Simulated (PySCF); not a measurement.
Match the calculated data to a structure.

All candidates are C7H9OP.

| technique | computed result |
| --- | --- |
| Triplet | lowest triplet excitation (Tamm–Dancoff): 4.13 eV [TDA PBE0/def2-SVPD] |
| Polarisability | 113.5 au [PBE0/def2-SVPD] |
| Rotational structure | rotational constants A, B, C: 1.762, 0.925, 0.724 GHz [PBE0-D3(BJ)/def2-SVP] |
| NMR, other nuclei | isotropic shieldings of nuclei other than C and H, by class: 264 (1 O), 345 (1 P) ppm [GIAO PBE0/pcSseg-1] |
| 13C NMR | chemical shifts (computed TMS as zero) by class: 143.4 (2 C), 140.2 (2 C), 106.9 (1 C), 80.4 (1 C), 5.3 (1 C) ppm [GIAO PBE0/pcSseg-1] |
| Dipole | 4.40 D [PBE0/def2-SVPD] |

Electronic properties: PySCF, gas phase, density fitting. Levels stand in brackets. Isolated species at its PBE0-D3(BJ)/def2-SVP geometry (one conformer only). NMR classes are plain means over equivalent atoms (diastereotopic ones count apart unless rotation or inversion swaps them), as if these changed places fast.

Task: Which candidate is it?
A. `COc1cpccc1C`
B. `C#C[P@@](=O)(C=C)/C=C/C`
C. `C=CP(=O)(C#CC)C=C`

Result: C. It is `C=CP(=O)(C#CC)C=C`. Numbering: `[CH2:1]=[CH:2][P:3](=[O:4])([C:5]#[C:6][CH3:7])[CH:8]=[CH2:9]`. 7 carbons fall into 5 classes; from least to most shielded: terminal =CH2 carbon [C1/C9] (143.4 ppm, 2 C), alkene CH carbon [C2/C8] (140.2 ppm, 2 C), alkyne carbon [C6] (106.9 ppm), alkyne carbon [C5] (80.4 ppm), propargylic carbon [C7] (5.3 ppm). The other shieldings belong to: 264 ppm, phosphoryl oxygen [O4]; 345 ppm, phosphoryl phosphorus [P3]. By its constants the optimised geometry is an asymmetric top.

The others, at the same levels:
- `COc1cpccc1C` fails: it has 7 carbon classes against 5; its computed 13C shifts are 165.1 (1 C), 155.8 (1 C), 142.6 (1 C), 135.3 (1 C), 133.9 (1 C), 53.7 (1 C), 22.0 (1 C) ppm, rotational constant A is 2.041 GHz (against 1.762 GHz) and smallest rotational constant is 0.781 GHz (against 0.724 GHz).
- `C#C[P@@](=O)(C=C)/C=C/C` fails: it has 7 carbon classes against 5; its computed 13C shifts are 158.0 (1 C), 143.8 (1 C), 139.8 (1 C), 129.4 (1 C), 96.4 (1 C), 83.7 (1 C), 23.0 (1 C) ppm and smallest rotational constant is 0.761 GHz (against 0.724 GHz).

Each candidate is one conformer, not necessarily the lowest. Dipoles, sizes and rotational constants follow the conformer. The torsions of the flexible species, by atom-mapped SMILES:
- `[CH2:1]=[CH:2][P:3](=[O:4])([C:5]#[C:6][CH3:7])[CH:8]=[CH2:9]`: C1–C2–P3–O4 -1°, C2–P3–C8–C9 -124°
- `[CH3:1][O:2][c:3]1[cH:4][p:5][cH:6][cH:7][c:8]1[CH3:9]`: C1–O2–C3–C4 0°
- `[CH:1]#[C:2][P@@:3](=[O:4])([CH:5]=[CH2:6])/[CH:7]=[CH:8]/[CH3:9]`: C2–P3–C5–C6 -126°, C2–P3–C7–C8 126°

Wall time of the runs with 18 atoms in the input: PBE0/pcSseg-1 NMR shielding (3 runs), 22 to 45 s each; PBE0-D3(BJ)/def2-SVP geometry optimisation (3 runs), 83 s to 2 min each; TDDFT PBE0/def2-SVPD, 5 min. They ran on one thread of various AMD EPYC and Arm Neoverse processors. This isn't a like-for-like benchmark. The hosts were shared with other jobs.
